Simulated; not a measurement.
Species: Ra XXXIX. Configuration: [Kr] 4d10 4f4 (the NIST ground configuration).

Calculated with a radial shooting solver on a logarithmic mesh with Libxc functionals: Dirac Kohn-Sham, BLYP, spin-unpolarised, spherical densities, finite nucleus; open shells fill j = l - 1/2 first; Fermi nuclear charge, rms radius 5.7211 fm.

Energy parts (Ry):
| part | energy |
|---|---|
| total | -48433.0841 |
| kinetic | 58255.0155 |
| electron-nucleus | -118266.2571 |
| Hartree | 12341.7520 |
| exchange-correlation | -763.5944 |

Orbitals (lengths in bohr, moments of r in powers of bohr; r(max) is where P^2 peaks):
orbital	occ.	eigenvalue (Ry)	<r^2>	r(max)	<r>	<1/r>	small-component weight
1s1/2	2	-7747.689	0.0002964	0.008784	0.01457	113.4	1.15e-01
2s1/2	2	-1512.524	0.004399	0.05190	0.06046	28.42	2.68e-02
2p1/2	2	-1461.529	0.003055	0.03742	0.04920	28.39	2.70e-02
2p3/2	4	-1235.443	0.004226	0.04585	0.05889	21.65	2.32e-02
3s1/2	2	-456.8476	0.02820	0.1460	0.1566	10.43	9.22e-03
3p1/2	2	-433.6526	0.02542	0.1354	0.1474	10.34	9.17e-03
3p3/2	4	-381.6912	0.03143	0.1521	0.1645	8.575	8.09e-03
3d3/2	4	-344.2061	0.02370	0.1174	0.1423	8.464	7.95e-03
3d5/2	6	-333.4182	0.02530	0.1219	0.1474	8.092	7.67e-03
4s1/2	2	-185.3247	0.1217	0.3186	0.3286	4.700	3.64e-03
4p1/2	2	-174.9696	0.1203	0.3139	0.3255	4.611	3.56e-03
4p3/2	4	-159.8773	0.1422	0.3433	0.3543	4.012	3.18e-03
4d3/2	4	-143.2825	0.1367	0.3283	0.3454	3.872	3.01e-03
4d5/2	6	-140.2729	0.1430	0.3365	0.3535	3.746	2.92e-03
4f5/2	4	-119.6053	0.1226	0.2785	0.3277	3.543	2.64e-03
4f7/2	0	-118.7452	0.1251	0.2817	0.3312	3.497	2.60e-03

The highest occupied level is 4f5/2 at -1627.3 eV. The density falls to 0.001 e/bohr^3 at r = 1.02 bohr.

The calculation behind this took 0.1 s of wall time on one thread (processor not recorded).
